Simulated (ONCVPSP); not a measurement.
## Debugging a pseudopotential input (Ra, ONCVPSP 4.0.1)

Command:

```bash
oncvpsp.x < Ra.dat > Ra.out
```

Input:

```
# ATOM AND REFERENCE CONFIGURATION
# atsym  z   nc   nv     iexc    psfile
  Ra 88.00   13    3  -102130      upf
#
#   n    l    f
    1    0    2.00
    2    0    2.00
    2    1    6.00
    3    0    2.00
    3    1    6.00
    3    2   10.00
    4    0    2.00
    4    1    6.00
    4    2   10.00
    4    3   14.00
    5    0    2.00
    5    1    6.00
    5    2   10.00
    6    0    2.00
    6    1    6.00
    7    0    2.00
#
# PSEUDOPOTENTIAL AND OPTIMIZATION
# lmax
    3
#
#   l,   rc,      ep,       ncon, nbas, qcut
    0    2.95    0.00    3    7    5.10
    1    2.40    0.00    4    8    3.00
    2    2.80    0.41    3    7    3.60
    3    2.95    0.08    4    9    3.50
#
# LOCAL POTENTIAL
# lloc, lpopt,  rc(5),   dvloc0
    4    2    0.25    6.00
#
# VANDERBILT-KLEINMAN-BYLANDER PROJECTORs
# l, nproj, debl
    0    2    0.90
    1    3    3.10
    2    2    3.90
    3    2    1.60
#
# MODEL CORE CHARGE
# icmod, fcfact, rcfact
    1    0.40    0.00
#
# LOG DERIVATIVE ANALYSIS
# epsh1, epsh2, depsh
   -3.00    5.00    0.02
#
# OUTPUT GRID
# rlmax, drl
    6.00    0.01
#
# TEST CONFIGURATIONS
# ncnf
    4
# nvcnf
#   n    l    f
    3
    6    0    2.00
    6    1    6.00
    7    0    1.00
#
    3
    6    0    2.00
    6    1    6.00
    7    0    0.00
#
    3
    6    0    2.00
    6    1    6.00
    7    0    1.50
#
    4
    6    0    2.00
    6    1    6.00
    7    0    1.00
    7    1    1.00
#
```

This is an input that runs to its end, with one change: rc(5) set to 0.25 bohr.

How does the run end?

The program runs through. Ghost flags: GHOST(-) s at -3687.5 eV, GHOST(-) s at -1036.9 eV, GHOST(-) s at -33.0 eV, GHOST(+) f at 36.8 eV; the largest excitation error among the 4 tests with output is 3.97 meV, against 5.47 meV for the unchanged input. Messages: WARNING scattering state with energy 0.05000000; WARNING wellstate: moderately localized bound state found for n= 6 l= 2; WARNING will be used for the first projector.

```
   2   1  6.0000 -592.92526539
   3   0  2.0000 -174.69394506
   3   1  6.0000 -143.47918955
   3   2 10.0000 -114.62446798
   4   0  2.0000  -42.90188463
   4   1  6.0000  -32.69406760
   4   2 10.0000  -21.81907647
   4   3 14.0000  -10.06551642
   5   0  2.0000   -8.96150774
   5   1  6.0000   -5.91777690
   5   2 10.0000   -2.59480924
   6   0  2.0000   -1.33583654   -1.33589771   -6.12D-05
   6   1  6.0000   -0.65865860   -0.65860027    5.83D-05
   7   0  1.0000   -0.14512066   -0.14513314   -1.25D-05
   7   1  1.0000   -0.05888523   -0.05888131    3.92D-06

    Total energies and differences
      AE_ref= -2.49747850D+04  AE_tst= -2.49747006D+04  dif=  8.44D-02
      PS_ref= -2.45167317D+01  PS_tst= -2.44322791D+01  dif=  8.45D-02
      PSP excitation error= -3.80D-06
```

Of two timed runs behind this, the shorter took 6.3 s of wall time and the longer 6.5 s, on one thread (processor not recorded).
